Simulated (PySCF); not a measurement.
# How methods differ on the ionisation energy of Np(54+)

Np(54+) [Kr] 4d3 (4F) → Np(55+) [Kr] 4d2 (3F), as a difference of total energies. Computed with PySCF 2.14 in an even-tempered Gaussian basis (18 s from 7.4 bohr⁻², ratio 2.5; 14 p from 9.7 bohr⁻², ratio 2.5; 8 d from 9.7 bohr⁻², ratio 2.5; 4 f from 41 bohr⁻², ratio 2.7; 3 g from 62 bohr⁻², ratio 2.7), with the spin-free X2C one-electron Hamiltonian (Gaussian nucleus). Correlated levels: outer shells: [Ar] 3d10 frozen; virtual orbitals above 40 to 60 times the deepest correlated orbital energy dropped. The calculations carry no spin-orbit coupling.

| method | ionisation energy (eV) |
| --- | --- |
| UHF | 3226.6 |
| B2PLYP | 3227.6 |
| PW91 | 3228.5 |
| MP2 (outer shells) | 3226.5 |
| SCS-MP2 (outer shells) | 3226.4 |

Spin-orbit coupling is strong in these open shells (close to jj coupling). The scalar numbers leave it out and a first-order estimate fails, so it can dominate the gap to the real levels.

Breit and QED terms and the two-electron picture change are absent.

For comparison: 3255 ± 5 eV (theoretical estimate listed by NIST; NIST Atomic Spectra Database, ionization energies).
